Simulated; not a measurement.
Input:

Input:
```yaml
crystal:
  periodic: [false, false, false]
  atoms:
    - {symbol: I, position_ang: [-0.00000000, -0.00000000, -0.99424154]}
    - {symbol: Br, position_ang: [0.00000000, 0.00000000, 1.50556576]}
basis:
  gaussian:
    orbitals: def2-TZVP
hamiltonian:
  xc: {name: SVWN5}
relax: {f_tol: 0.003, max_steps: 100}
```

Task: What final total energy does it print?

Result: -2867.91889 Eh (SVWN5/def2-TZVP). The basis has 98 functions.
